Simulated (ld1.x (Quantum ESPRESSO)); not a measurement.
**Building the ultrasoft potential for Sc (Z = 21) (LDA (PZ), scalar-relativistic).**

ld1.x (Quantum ESPRESSO) 7.5 was run on this input:

```
&input
   title='Sc', zed=21., rel=1, dft='PZ', iswitch=3,
   config='[Ar] 3d1.5 4s1.5 4p0',
   nld=3, rlderiv=2.50, eminld=-6.0, emaxld=5.0, deld=0.02
 /
 &inputp
   pseudotype=3, tm=.true., lloc=-1, rcloc=1.60,
   nlcc=.false.,
   which_augfun='PSQ', rmatch_augfun=1.20,
   file_pseudopw='Sc.UPF', file_wfcaegen='ae.wfc', file_wfcncgen='nc.wfc', file_beta='beta', file_chi='chi', file_wfcusgen='us.wfc'
 /
6
3S  1  0   2.00   0.00  1.65  2.30  0.0
4S  2  0   1.50   0.00  1.65  2.30  0.0
3P  2  1   6.00   0.00  1.60  1.70  0.0
4P  3  1   0.00   0.00  1.60  1.70  0.0
3D  3  2   1.50   0.00  1.65  1.75  0.0
3D  3  2   0.00   0.20  1.65  1.75  0.0
 &test
   configts(1)='3s2 3p6 3d1.5 4s1.5 4p0'
 /
```

Command:

```bash
ld1.x < Sc.in > Sc.out
```

The program printed (shortened: banner, matrices, multipoles, cross overlaps and the repeated all-electron block are left out):

```
[... start of the log left out ...]

     normalization and overlap integrals

     s(1S/1S) =  1.000000  <r> =   0.0732  <r2> =    0.0072  r(max) =   0.0476
     s(2S/2S) =  1.000000  <r> =   0.3446  <r2> =    0.1405  r(max) =   0.2845
     s(2P/2P) =  1.000000  <r> =   0.3081  <r2> =    0.1174  r(max) =   0.2329
     s(3S/3S) =  1.000000  <r> =   1.0811  <r2> =    1.3517  r(max) =   0.9328
     s(3P/3P) =  1.000000  <r> =   1.1791  <r2> =    1.6452  r(max) =   0.9685
     s(3D/3D) =  1.000000  <r> =   2.0769  <r2> =    6.1323  r(max) =   1.1252
     s(4S/4S) =  1.000000  <r> =   3.8100  <r2> =   16.7563  r(max) =   3.1361
     s(4P/4P) =  1.000000  <r> =   5.2596  <r2> =   32.4324  r(max) =   4.2333

     ------------------------ End of All-electron run ------------------------

     --------------------- Generating US pseudopotential ---------------------

      Generating local potential from pseudized AE potential:
      Matching radius rcloc =   1.6000

      Local pseudo, rcloc= 1.617 Estimated cut-off energy=     9.41 Ry
      Wfc-us  3S rcutus= 2.294  Estimated cut-off energy=    10.85 Ry
      Wfc-us  4S rcutus= 2.294  Estimated cut-off energy=    22.44 Ry
      Wfc-us  3P rcutus= 1.700  Estimated cut-off energy=    28.50 Ry
      Wfc-us  4P rcutus= 1.700  Estimated cut-off energy=    49.96 Ry
      Wfc-us  3D rcutus= 1.743  Estimated cut-off energy=    37.25 Ry
      Wfc-us  3D rcutus= 1.743  Estimated cut-off energy=    38.85 Ry

     Q pseudized with Bessel functions
     Expected ecutrho=     269.8910 due to l1=  2   l2=  2

 %%%%%%%%%%%%%%%%%%%%%%%%%%%%%%%%%%%%%%%%%%%%%%%%%%%%%%%%%%%%%%%%%%%%%%%%%%%%%%
     Error in routine chargeps (1):
     negative rho
 %%%%%%%%%%%%%%%%%%%%%%%%%%%%%%%%%%%%%%%%%%%%%%%%%%%%%%%%%%%%%%%%%%%%%%%%%%%%%%

     stopping ...
```

The run stopped because the spherical valence density built from the smooth waves and the augmentation charge turned negative at some radius.

The run took about 0.1 s on one core of a shared server CPU.
